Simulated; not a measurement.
All-electron atom: the niobium ion Nb2+ in [Kr] 4d3.

Calculated with a radial shooting solver on a logarithmic mesh with Libxc functionals: scalar-relativistic Kohn-Sham, PBE, spin-unpolarised, spherical densities, finite nucleus; Fermi nuclear charge, rms radius 4.324 fm.

Energy parts (eV):
| part | energy |
|---|---|
| total | -103914.942 |
| kinetic | 106992.511 |
| electron-nucleus | -249670.183 |
| Hartree | 41979.451 |
| exchange-correlation | -3216.721 |

Orbitals (lengths in bohr, moments of r in powers of bohr):
orbital  occ.  eigenvalue (eV)   <1/r>
1s          2        -18825.75   42.40
2s          2        -2648.528   9.526
2p          6        -2366.819   9.272
3s          2        -456.6512   3.252
3p          6        -364.5503   3.091
3d         10        -214.0029   2.854
4s          2         -75.8918   1.175
4p          6         -51.8734   1.037
4d          3         -19.0996  0.7142

The highest occupied level is 4d at -19.100 eV. For comparison, the ionisation energy in NIST's Atomic Spectra Database is 25.040 eV (semi-empirical). In exact Kohn-Sham theory the highest level is minus the ionisation energy, but local and semilocal functionals leave it too shallow, through self-interaction and a potential that decays too fast; potentials with the right tail come closer. The electron density at the nucleus is 8.407e+04 e/bohr^3 (large components only).

Beside tabulated values, note that spin-unpolarised runs miss the spin-polarisation part of the exchange energy of open shells.

Time and hardware: the run behind this took 0.13 s on one thread (processor not recorded).
